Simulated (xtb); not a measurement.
Intended: Ge (SMILES [Ge+]), charge +1, doublet, GFN2-xTB in xtb.

Here is a job for xtb.
```
$ xtb mol.xyz --gfn 2 --chrg 1 --uhf 1 --iterations 3 --json

# file mol.xyz
1

Ge     0.00000000     0.00000000     0.00000000
```

It wrote (shortened):

```
          :  PC potential                    false          :
          :  electronic temp.          300.0000000     K    :
          :  accuracy                    1.0000000          :
          :  -> integral cutoff          0.2500000E+02      :
          :  -> integral neglect         0.1000000E-07      :
          :  -> SCF convergence          0.1000000E-05 Eh   :
          :  -> wf. convergence          0.1000000E-03 e    :
          :  Broyden damping             0.4000000          :
          :  net charge                          1          :
          :  unpaired electrons                  1          :
          ...................................................

 iter      E             dE          RMSdq      gap      omega  full diag
   1     -1.3380776 -0.133808E+01  0.124E+01    0.00       0.0  T
   2     -1.3380776  0.000000E+00  0.990E+00    0.00       0.0  T
   3     -1.3380776  0.000000E+00  0.762E+00    0.00       0.0  T

   *** convergence criteria cannot be satisfied within 3 iterations ***

         #    Occupation            Energy/Eh            Energy/eV
      -------------------------------------------------------------
         1        2.0000           -1.2568232             -34.1999
         2        0.3333           -0.8011354             -21.8000 (HOMO)
         3        0.3333           -0.8011354             -21.8000 (LUMO)
         4        0.3333           -0.8011354             -21.8000
         5                         -0.6316375             -17.1877
         6                         -0.6316375             -17.1877
         7                         -0.6316375             -17.1877
       ...                                ...                  ...
ERROR STOP

Error termination. Backtrace:
         9                         -0.6316375             -17.1877
      -------------------------------------------------------------
                  HL-Gap            0.0000000 Eh            0.0000 eV
             Fermi-level           -0.9153866 Eh          -24.9089 eV

########################################################################
[ERROR] Program stopped due to fatal error
-3- Single point calculation terminated
-2- xtb_calculator_singlepoint: Electronic structure method terminated
-1- scf: Self consistent charge iterator did not converge
########################################################################

abnormal termination of xtb
```

### Question
Why isn't this the intended calculation, and what should change?

### Answer
--iterations 3 is too few SCF cycles. The run doesn't converge: `-1- scf: Self consistent charge iterator did not converge`. Mend: leave the default.
```diff
-$ xtb mol.xyz --gfn 2 --chrg 1 --uhf 1 --iterations 3 --json
+$ xtb mol.xyz --gfn 2 --chrg 1 --uhf 1 --json
```
The mended run converges to -1.33808 Eh.
